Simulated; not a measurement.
NH₃ + `[Cu][Br]` → `[NH3+][Cu-][Br]`  (adduct formation)

Computed with an electronic-structure code on PBE0-D4/def2-TZVP structures; ΔE is electronic, products minus reactants. CCSD(T)/CBS adds triple-zeta CCSD(T) − MP2 to the extrapolated MP2 energy (def2 sets, frozen cores). This one scheme is used for every species. Functionals use def2-TZVPP. For Br outer-core shells are correlated without core-valence functions, which leaves a few kJ/mol of doubt a bond. Scalar relativity is left out up to krypton. One conformer a species, not always the lowest.

CCSD(T)/CBS gives -168.2 kJ/mol.

Question: Another level gave -170.7 kJ/mol. Which?
A. CAM-B3LYP-D4/def2-TZVPP
B. PBE0-D4/def2-TZVPP
C. r2SCANh/def2-TZVPP
D. HF/def2-TZVPP

Answer: B. PBE0-D4 -170.7, CAM-B3LYP-D4 -176.5, HF/def2-TZVPP -103.4, r2SCANh -182.0 kJ/mol.

Question: What do rigid-rotor, harmonic-oscillator terms from PBE0-D4/def2-TZVP frequencies (298.15 K, 1 bar) make of the CCSD(T)/CBS value? (Best estimate.)

Answer: Computed: ΔZPE = +11.4 kJ/mol, ΔH = -160.0 kJ/mol, ΔS = -134 J/(mol·K), ΔG = -120.0 kJ/mol.

Largest T1 diagnostic among the species: 0.020, so the coupled-cluster value is less sure than usual.

From BLYP to BHLYP (50 % exact exchange), in def2-TZVPP and without D4, ΔE moves by +11.0 kJ/mol. The D4 term adds −7.8 kJ/mol with B3LYP and −4.2 kJ/mol with PBE0; it sums over pairs of atoms, weighted by their polarisabilities, and B3LYP, whose exchange is more repulsive, gets the larger term. Leaving LDA and LC-ωPBE aside and taking each functional with its dispersion term where it has one, the values, not all of them listed here, spread over 33.0 kJ/mol, from r2SCAN-D4 to BHLYP-D4. LDA lies −47.8 kJ/mol from PBE without D4.

B3LYP here is the variant with VWN-RPA as its local correlation; programs differ in this.

Wall times of runs on species here (2 to 6 atoms): LC-wPBE/def2-TZVPP single point (3 runs), 0.75 to 1.6 s each; BHLYP-D4/def2-TZVPP single point (3 runs), 0.97 to 2.1 s each; B3LYP-D4/def2-TZVPP single point (3 runs), 0.83 to 3.2 s each; PBE0-D4/def2-TZVP vibrational analysis (3 runs), 7.5 to 50 s each. They ran on 2 to 4 threads of AMD EPYC 7R13 or Arm Neoverse V2. The hosts were shared with other jobs. The program was a development build.
